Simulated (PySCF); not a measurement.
**²⁹Si chemical shifts**

Non-relativistic, no solvent, averaged over atoms made equivalent by symmetry, fast rotation or ring inversion, a single conformation. Geometry: GFN2-xTB; PBE0/pcSseg-1 with gauge-including orbitals; PySCF.

Shieldings were converted by a linear fit to measured shifts: ²⁹Si: δ = 279.94 − 0.822σ (rms 8.9 ppm, 72 shifts, 25.8 ppm with the 6 outliers that the fit left out vs TMS, solution or neat liquid). A few per cent of atoms miss by over 2 rms, more outside the fitted compound classes.

(1) Give the ²⁹Si shifts of `C[Si@@H]1[SiH2][Si@@H](C[SiH3])[C@@H]1F`, `CO[SiH2]OC[C@H](C)S`, `[H]/N=C\c1ccn([SiH3])c1`, `C#C[SiH2]S[Si@H](C)CC`.

(2) Order these by ²⁹Si shift, lowest first.
A. CC(=S)C1=C[SiH2]C=CCC1
B. C#C/C=C(\C#C)[SiH](C)C
C. O=C(O)C1=C[C@H]1[SiH2]CF
D. C#C[C@](F)(CC=O)[SiH2]O
E. O=C(O)C1=C[C@@H]1C[SiH2]F

Results:

(1) 
| compound | environment | δ (ppm) |
| --- | --- | --- |
| [CH3:1][Si@@H:2]1[SiH2:3][Si@@H:4]([CH2:5][SiH3:6])[C@@H:7]1[F:8] | Si4: silicon bonded to 2 C, Si, H, in a 4-membered ring | -20.7 |
| [CH3:1][Si@@H:2]1[SiH2:3][Si@@H:4]([CH2:5][SiH3:6])[C@@H:7]1[F:8] | Si2: silicon bonded to 2 C, Si, H, in a 4-membered ring | -29.0 |
| [CH3:1][Si@@H:2]1[SiH2:3][Si@@H:4]([CH2:5][SiH3:6])[C@@H:7]1[F:8] | Si6: silicon bonded to C, 3 H | -69.3 |
| [CH3:1][Si@@H:2]1[SiH2:3][Si@@H:4]([CH2:5][SiH3:6])[C@@H:7]1[F:8] | Si3: silicon bonded to 2 Si, 2 H, in a 4-membered ring | -79.3 |
| CO[SiH2]OC[C@H](C)S | silicon bonded to 2 O, 2 H | -30.0 |
| [H]/N=C\c1ccn([SiH3])c1 | silicon bonded to N, 3 H | -46.5 |
| [CH:1]#[C:2][SiH2:3][S:4][Si@H:5]([CH3:6])[CH2:7][CH3:8] | Si5: silicon bonded to 2 C, S, H | -4.5 |
| [CH:1]#[C:2][SiH2:3][S:4][Si@H:5]([CH3:6])[CH2:7][CH3:8] | Si3: silicon bonded to C, S, 2 H | -55.4 |

(2) A (-59.8 ppm, silicon bonded to 2 C, 2 H, in a 7-membered ring), C (-39.4 ppm, silicon bonded to 2 C, 2 H), D (-27.1 ppm, silicon bonded to C, O, 2 H), B (-16.6 ppm, silicon bonded to 3 C, H), E (3.7 ppm, silicon bonded to C, F, 2 H).

Time and hardware: 9 timed runs behind this (PBE0/pcSseg-1 NMR shielding; inputs of 16 to 22 atoms) needed 26 to 93 s of wall time each (median 72 s), on one thread of various Arm Neoverse and Intel Xeon processors. The hosts were shared with other jobs, which can slow a run.
